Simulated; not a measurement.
Consider the formal exchange of groups at the Si–N bond: `N[SiH2]N` + `CCC(O)(F)F` → `N[SiH2]C(O)(F)F` + `CCN`.

Gas-phase electronic energies from the program, PBE0-D4/def2-TZVP geometries. CCSD(T)/CBS is the MP2 limit (def2-TZVPP, def2-QZVPP) plus CCSD(T) − MP2 in def2-TZVPP, frozen cores. This one scheme is used for every species. DFT in def2-TZVPP. Each species was taken in one conformer, which may not be the lowest.

```
             level  ΔE (kJ/mol)
           PBE0-D4        141.4
            r2SCAN        147.3
              PBE0        141.4
     HF/def2-TZVPP        156.3
   CCSD/def2-TZVPP        150.4
CCSD(T)/def2-TZVPP        148.7
     HF/def2-QZVPP        156.9
     MP2/CBS(def2)        155.6
```

(1) What does CCSD(T)/CBS give? (Best estimate.)

Largest T1 diagnostic among the species: 0.012.

Results:

(1) The program gave: +149.4 kJ/mol. The listed levels differ from it by -8.0, -2.1, -8.0, 6.9, 1.0, -0.7, 7.5, 6.2 kJ/mol.

From PBE to PBE0 (25 % exact exchange), in def2-TZVPP and without D4, ΔE moves by +11.0 kJ/mol.

CCSD(T)/CBS has its own doubt, a few kJ/mol and more with outer-core shells, so smaller differences from it don't rank the levels.

Wall times of runs on species here: CCSD(T)/def2-TZVPP single point (4 runs), 3.8 s to 6.5 min each. They ran on 2 to 4 threads of various AMD EPYC and Arm Neoverse processors (where recorded), plus one NVIDIA H100 GPU for one of the runs. Some shared hosts and GPUs; development build.
